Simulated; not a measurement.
Br3.75+, 31.25 electrons, occupied as [Ar] 3d10 4s2 4p(up 1.25, down 0) (fractional occupations, a model configuration).

Method: non-relativistic Kohn-Sham, PBE, spin-polarised, spherical densities, point nucleus; computed with a radial shooting solver on a logarithmic mesh with Libxc functionals.

Energy parts (eV):
part                       energy
total                  -69934.026
kinetic                 69895.816
electron-nucleus      -165669.576
Hartree                 28273.961
exchange-correlation    -2434.226

Orbitals (lengths in bohr, moments of r in powers of bohr; <r^-3> diverges for s and p1/2):
| orbital | occ. | eigenvalue (eV) | <1/r> | <r> | <r^-3> |
|---|---|---|---|---|---|
| 1s up | 1 | -13139.06 | 34.50 | 0.04369 | - |
| 1s down | 1 | -13138.95 | 34.50 | 0.04369 | - |
| 2s up | 1 | -1731.991 | 7.647 | 0.1937 | - |
| 2s down | 1 | -1731.935 | 7.647 | 0.1937 | - |
| 2p up | 3 | -1566.309 | 7.627 | 0.1671 | 1266 |
| 2p down | 3 | -1566.205 | 7.626 | 0.1671 | 1266 |
| 3s up | 1 | -279.5250 | 2.527 | 0.5620 | - |
| 3s down | 1 | -279.3680 | 2.527 | 0.5618 | - |
| 3p up | 3 | -221.5248 | 2.416 | 0.5680 | 182.3 |
| 3p down | 3 | -221.3445 | 2.416 | 0.5677 | 182.3 |
| 3d up | 5 | -118.1078 | 2.165 | 0.5845 | 23.45 |
| 3d down | 5 | -117.8764 | 2.168 | 0.5829 | 23.51 |
| 4s up | 1 | -63.6941 | 0.8610 | 1.540 | - |
| 4s down | 1 | -61.9221 | 0.8645 | 1.538 | - |
| 4p up | 1.25 | -49.8011 | 0.7655 | 1.713 | 21.41 |
| 4p down | 0 | -48.0115 | 0.7648 | 1.720 | 21.49 |

The highest occupied level is 4p up at -49.801 eV. The density falls to 0.001 e/bohr^3 at r = 3.12 bohr. Summed over all electrons, <r^2> = 16.99 bohr^2, which gives a Langevin (diamagnetic) susceptibility term of -13.5 x 10^-6 cm^3/mol. Spin moment in Bohr magnetons: 1.25. The spin density at the nucleus is -0.5067 e/bohr^3 (1s -0.1411, 2s 0.0424, 3s -0.0024, 4s -0.4056), a Fermi contact field of -26.6 T. Virial ratio -V/T = 2.00055. The electron density at the nucleus is 2.961e+04 e/bohr^3.

Time and hardware: the run behind this needed 0.14 s on one thread (processor not recorded).
